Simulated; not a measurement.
Problem. All-electron atom: Pa+ in [Rn] 5f2 7s2 (the NIST ground configuration). All-electron calculation, scalar-relativistic Kohn-Sham, r2SCAN, spin-polarised, spherical densities, finite nucleus; open shells are filled with parallel spins first (spin-orbit coupling, left out, can overturn this in heavy ions); meta-GGA in the generalised Kohn-Sham scheme; Fermi nuclear charge, rms radius 5.6995 fm. Program: a radial shooting solver on a logarithmic mesh with Libxc functionals. Some entries of the table are withheld. Estimate them.

orbital  occ.  eigenvalue (eV)  <r^2> (bohr^2)  <r> (bohr)
1s down     1        -113024.6       0.0002702     0.01388
1s up       1        -113024.6       0.0002702     0.01388
2s down     1        -21087.20        0.004040     0.05826
2s up       1        -21087.19        0.004040     0.05826
2p down     3        -17592.64        0.003592     0.05413
2p up       3        -17592.63        0.003592     0.05413
3s up       1        -5323.773         0.02584      0.1502
3s down     1        -5323.552         0.02584      0.1502
3p up       3        -4347.220         0.02761      0.1542
3p down     3        -4346.993         0.02761      0.1542
3d up       5        -3481.233         0.02300      0.1403
3d down     5        -3481.064         0.02300      0.1403
4s up       1        -1360.356          0.1197      0.3258
4s down     1        -1360.244          0.1197      0.3259
4p up       3        -1039.989          0.1392      0.3502
4p down     3        -1039.911          0.1392      0.3502
4d up       5        -710.2064          0.1525      0.3640
4d down     5        -710.1139          0.1525      0.3641
4f up       7        -359.4691          0.1540      0.3624
4f down     7        -359.2799          0.1540      0.3623
5s up       1        -306.4073          0.5234      0.6845
5s down     1        -305.7473          0.5220      0.6836
5p up       3        -208.5035          0.6643      0.7695
5p down     3        -207.5381          0.6620      0.7682
5d up       5        -102.8417          0.9374      0.9083
5d down     5        -101.5274          0.9340      0.9064
6s up       1         -54.6741           2.550       1.511
6s down     1         -53.3551           2.581       1.520
6p up       3              (1)           3.818       1.843
6p down     3              (2)           3.889       1.859
7s up       1              (3)           15.84       3.771
5f up       2              (4)           2.924       1.534
7s down     1              (5)           16.52       3.850
5f down     0              (6)           3.126       1.573

Solution. 
(1) 6p up eigenvalue (eV): -30.7803
(2) 6p down eigenvalue (eV): -29.7732
(3) 7s up eigenvalue (eV): -9.8800
(4) 5f up eigenvalue (eV): -9.8434
(5) 7s down eigenvalue (eV): -9.6064
(6) 5f down eigenvalue (eV): -8.3900

The calculation behind this took 0.31 s of wall time on one thread (processor not recorded).
